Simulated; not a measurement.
A set of 12 reactions (substitution), with CCSD(T)/CBS values in kJ/mol:

```tsv
reaction	ΔE
`[SiH3]C[SiH2]Br` + `BO` → `BOC[SiH2]Br` + SiH₄	113.2
`CC[CH2][ZnH]` + HCl → `CCCCl` + `[ZnH2]`	30.6
`OBC=S` + `O=CO` → `O=COC=S` + `BO`	64.2
`C[Si](C)(F)S` + `COB(O)O` → `COB(O)OC` + `C[SiH](F)S`	104.4
`CN[Si](N)(F)F` + `CC(=O)O` → `COC(C)=O` + `N[Si](N)(F)F`	1.4
`C[CH2][Al]([OH])[OH]` + `C=CS` → `C=CSCC` + `[OH][AlH][OH]`	21.9
`[CH3][Al]1[CH]=[C]1F` + `N[SiH](O)O` → `CO[SiH](N)O` + `F[C]1=[CH][AlH]1`	107.1
`CBBN` + `[NH2][Hf]([OH])([OH])[OH]` → `C[O][Hf]([NH2])([OH])[OH]` + `BBN`	96.9
`[CH3][AlH][CH2]CCl` + `[OH][AlH2]` → `[AlH2][O]CCCl` + `[CH3][AlH2]`	85.4
`C=CCC(C)C` + HI → `C=CCI` + `CCC`	0.7
`OC(O)[SeH]` + `[OH][GeH3]` → `OC(O)[O][GeH3]` + H₂Se	-33.9
`CO[SiH](Cl)Cl` + `[OH][Mg][SH]` → `C[S][Mg][OH]` + `O[SiH](Cl)Cl`	-18.7
```

Computed with an electronic-structure code on PBE0-D4/def2-TZVP structures; ΔE is electronic, products minus reactants. CCSD(T)/CBS adds triple-zeta CCSD(T) − MP2 to the extrapolated MP2 energy (def2 sets, frozen cores). This one scheme is used for every species. DFT in def2-TZVPP. B3LYP here is the variant with VWN-RPA as its local correlation; programs differ in this. Elements past krypton have def2 core potentials. For Br, Ge, Hf, I, Mg, Se outer-core shells are correlated without core-valence functions, which leaves a few kJ/mol of doubt a bond. Scalar relativity is left out up to krypton. One conformer a species, not always the lowest.

(1) Give the mean, mean absolute and largest difference (level minus CCSD(T)/CBS, kJ/mol) for: PBE-D4, PBE0-D4, B3LYP-D4, ωB97M-V, B2PLYP, PBE, r2SCAN, B3LYP, MP2/def2-TZVPP, SCS-MP2/def2-TZVPP, HF/def2-QZVPP, SCS-MP2/def2-QZVPP, HF/CBS(def2), CCSD/CBS(def2). (Best estimate.)

The largest T1 diagnostic in the set is 0.018, for `O=COC=S` (customary mark 0.02).

CCSD(T)/CBS is a level of theory with its own doubt, and the functionals carry their triple-zeta basis error, so these figures describe this set and don't rank the functionals.

## Answers

(1) The program gave:
| level | mean | mean absolute | largest |
| --- | --- | --- | --- |
| PBE-D4 | -1.7 | 3.9 | -11.4 |
| PBE0-D4 | -0.9 | 2.1 | -6.5 |
| B3LYP-D4 | -4.5 | 5.7 | -11.5 |
| ωB97M-V | -1.3 | 3.4 | -7.3 |
| B2PLYP | -3.3 | 4.1 | -7.5 |
| PBE | -2.0 | 4.8 | -10.9 |
| r2SCAN | -1.4 | 2.6 | -12.2 |
| B3LYP | -5.0 | 7.0 | -11.5 |
| MP2/def2-TZVPP | 1.6 | 3.0 | 6.1 |
| SCS-MP2/def2-TZVPP | -2.5 | 2.9 | -7.3 |
| HF/def2-QZVPP | -10.5 | 13.4 | -24.8 |
| SCS-MP2/def2-QZVPP | -1.5 | 1.9 | -4.2 |
| HF/CBS(def2) | -10.5 | 13.4 | -24.8 |
| CCSD/CBS(def2) | -0.1 | 1.5 | -2.9 |

Wall times of runs on species here (2 to 18 atoms): PBE0-D4/def2-TZVPP single point (47 runs), 0.2 to 12 s each on 2 to 4 threads, plus one NVIDIA H100 GPU for 3 of the runs; B97M-V/def2-TZVPP single point (38 runs), 0.7 to 23 s each on 2 to 4 threads, plus one NVIDIA H100 GPU for one of the runs; PBE0-D4/def2-TZVP relaxation (47 runs), 0.65 s to 1.8 min each on 2 to 4 threads, plus one NVIDIA H100 GPU for 4 of the runs; PBE0-D4/def2-TZVP vibrational analysis (37 runs), 1.5 s to 6.4 min each on 2 to 4 threads, plus one NVIDIA H100 GPU for one of the runs. They ran on various AMD EPYC, Arm Neoverse and Intel Xeon processors (where recorded). Some hosts and some GPUs were shared with other jobs. The program was a development build.
